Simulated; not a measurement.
Geometry optimisation, DFT PBE, scalar-relativistic, plane waves, PAW.

input.yaml

```yaml
crystal:
  lattice:
    - [9.864, 0.0, 0.0]
    - [-4.932, 8.542475, 0.0]
    - [0.0, 0.0, 11.0]
  atoms:
    - { symbol: C, position: [0.0, 0.0, 0.0909091] }
    - { symbol: C, position: [0.1666667, 0.0833333, 0.0909091] }
    - { symbol: C, position: [0.0, 0.25, 0.0909091] }
    - { symbol: C, position: [0.1666667, 0.3333333, 0.0909091] }
    - { symbol: C, position: [0.0, 0.5, 0.0909091] }
    - { symbol: C, position: [0.1666667, 0.5833333, 0.0909091] }
    - { symbol: C, position: [0.0, 0.75, 0.0909091] }
    - { symbol: C, position: [0.1666667, 0.8333333, 0.0909091] }
    - { symbol: C, position: [0.25, 0.0, 0.0909091] }
    - { symbol: C, position: [0.4166667, 0.0833333, 0.0909091] }
    - { symbol: C, position: [0.25, 0.25, 0.0909091] }
    - { symbol: C, position: [0.4166667, 0.3333333, 0.0909091] }
    - { symbol: C, position: [0.25, 0.5, 0.0909091] }
    - { symbol: C, position: [0.4166667, 0.5833333, 0.0909091] }
    - { symbol: C, position: [0.25, 0.75, 0.0909091] }
    - { symbol: C, position: [0.4166667, 0.8333333, 0.0909091] }
    - { symbol: C, position: [0.5, 0.0, 0.0909091] }
    - { symbol: C, position: [0.6666667, 0.0833333, 0.0909091] }
    - { symbol: C, position: [0.5, 0.25, 0.0909091] }
    - { symbol: C, position: [0.6666667, 0.3333333, 0.0909091] }
    - { symbol: C, position: [0.5, 0.5, 0.0909091] }
    - { symbol: C, position: [0.6666667, 0.5833333, 0.0909091] }
    - { symbol: C, position: [0.5, 0.75, 0.0909091] }
    - { symbol: C, position: [0.6666667, 0.8333333, 0.0909091] }
    - { symbol: C, position: [0.75, 0.0, 0.0909091] }
    - { symbol: C, position: [0.9166667, 0.0833333, 0.0909091] }
    - { symbol: C, position: [0.75, 0.25, 0.0909091] }
    - { symbol: C, position: [0.9166667, 0.3333333, 0.0909091] }
    - { symbol: C, position: [0.75, 0.5, 0.0909091] }
    - { symbol: C, position: [0.9166667, 0.5833333, 0.0909091] }
    - { symbol: C, position: [0.75, 0.75, 0.0909091] }
    - { symbol: C, position: [0.9166667, 0.8333333, 0.0909091] }
    - { symbol: S, position: [0.0351321, 0.8712644, 0.2318182] }
    - { symbol: H, position: [0.1338729, 0.817277, 0.25] }
    - { symbol: H, position: [0.1467633, 1.0200799, 0.25] }
basis:
  ecutwfc: 420.0
kpoints:
  mp_grid: { grid: [2, 2, 1] }
hamiltonian:
  xc: pbe
scf:
  occupations: { method: gaussian, width: 0.05 }
  lower_state_search: "off"
relax:
  f_tol: 0.03
  max_steps: 60
  adjacent_minimum: "off"
output:
  write_density: true
  write_potential: true
  elf: true
  volumetric_format: npy
```

Run as:

```bash
$ dft run input.yaml --threads 2 --pin off --max-ram 5120MiB --backend cpu --events-out ev --progress --plain --runs-dir out
```

Question: Where does it end, and by what steps?

Answer: The run converged. The force dipped under the threshold on the way, but the program's further checks kept it going. Limits of this set-up: slab without dipole correction, no dispersion correction for a molecule that may bind weakly. After 22 steps the energy has fallen by 9.505 eV; S33 moved furthest, 2.54 Å. The start is strongly strained (largest force component 12 eV/Å), so its close contacts needn't be bonds. Parted: C7–S33, C32–S33.

```json
{"step": "0", "energy less start (eV)": "0.0000", "largest force component (eV/Å)": "12.389", "accepted": "yes"}
{"step": "1", "energy less start (eV)": "-3.1977", "largest force component (eV/Å)": "9.453", "accepted": "yes"}
{"step": "2", "energy less start (eV)": "-5.5668", "largest force component (eV/Å)": "7.114", "accepted": "yes"}
{"step": "3", "energy less start (eV)": "-7.0566", "largest force component (eV/Å)": "4.797", "accepted": "yes"}
{"step": "4", "energy less start (eV)": "-7.9870", "largest force component (eV/Å)": "2.874", "accepted": "yes"}
{"step": "5", "energy less start (eV)": "-8.5102", "largest force component (eV/Å)": "1.445", "accepted": "yes"}
{"step": "6", "energy less start (eV)": "-8.8907", "largest force component (eV/Å)": "1.184", "accepted": "yes"}
{"step": "7", "energy less start (eV)": "-9.1816", "largest force component (eV/Å)": "0.695", "accepted": "yes"}
{"step": "8", "energy less start (eV)": "-9.3471", "largest force component (eV/Å)": "0.288", "accepted": "yes"}
{"step": "9", "energy less start (eV)": "-9.4290", "largest force component (eV/Å)": "0.149", "accepted": "yes"}
{"step": "10", "energy less start (eV)": "-9.4718", "largest force component (eV/Å)": "0.111", "accepted": "yes"}
{"step": "11", "energy less start (eV)": "-9.4920", "largest force component (eV/Å)": "0.156", "accepted": "yes"}
{"step": "12", "energy less start (eV)": "-9.5010", "largest force component (eV/Å)": "0.072", "accepted": "yes"}
{"step": "13", "energy less start (eV)": "-9.5036", "largest force component (eV/Å)": "0.081", "accepted": "yes"}
{"step": "14", "energy less start (eV)": "-9.4847", "largest force component (eV/Å)": "0.971", "accepted": "no"}
{"step": "15", "energy less start (eV)": "-9.5044", "largest force component (eV/Å)": "0.008", "accepted": "yes"}
{"step": "16", "energy less start (eV)": "-9.5039", "largest force component (eV/Å)": "0.221", "accepted": "no"}
{"step": "17", "energy less start (eV)": "-9.5047", "largest force component (eV/Å)": "0.023", "accepted": "yes"}
{"step": "18", "energy less start (eV)": "-9.5048", "largest force component (eV/Å)": "0.059", "accepted": "yes"}
{"step": "19", "energy less start (eV)": "-9.5049", "largest force component (eV/Å)": "0.033", "accepted": "yes"}
{"step": "20", "energy less start (eV)": "-9.5050", "largest force component (eV/Å)": "0.004", "accepted": "yes"}
{"step": "21", "energy less start (eV)": "-9.5051", "largest force component (eV/Å)": "0.065", "accepted": "yes"}
{"step": "22", "energy less start (eV)": "-9.5051", "largest force component (eV/Å)": "0.020", "accepted": "yes"}
```

```xyz
35
Lattice="9.8640 0.0000 0.0000 -4.9320 8.5425 0.0000 0.0000 0.0000 11.0000" Properties=species:S:1:pos:R:3
C -0.009 0.009 0.836
C 1.224 0.721 0.837
C -1.242 2.145 0.836
C -0.009 2.857 0.836
C -2.475 4.281 0.835
C -1.242 4.992 0.836
C -3.708 6.416 0.834
C -2.475 7.128 0.835
C 2.457 0.010 0.836
C 3.690 0.721 0.836
C 1.224 2.145 0.837
C 2.457 2.857 0.836
C -0.009 4.281 0.836
C 1.224 4.993 0.836
C -1.242 6.416 0.836
C -0.009 7.128 0.836
C 4.923 0.010 0.836
C 6.156 0.721 0.835
C 3.690 2.145 0.836
C 4.923 2.857 0.835
C 2.457 4.281 0.836
C 3.690 4.993 0.835
C 1.224 6.416 0.836
C 2.457 7.128 0.835
C 7.389 0.009 0.836
C 8.622 0.721 0.836
C 6.156 2.145 0.835
C 7.389 2.857 0.836
C 4.923 4.281 0.835
C 6.156 4.992 0.835
C 3.690 6.416 0.835
C 4.923 7.128 0.835
S -3.485 7.603 5.044
H -2.712 6.813 4.265
H -3.761 8.420 4.001
```

Whether the end is a true minimum wasn't checked by a vibrational analysis.

The run took 2.2 min on 2 threads of Intel(R) Xeon(R) Platinum 8488C (Sapphire Rapids) (shared host), peak memory 1.7 GiB.
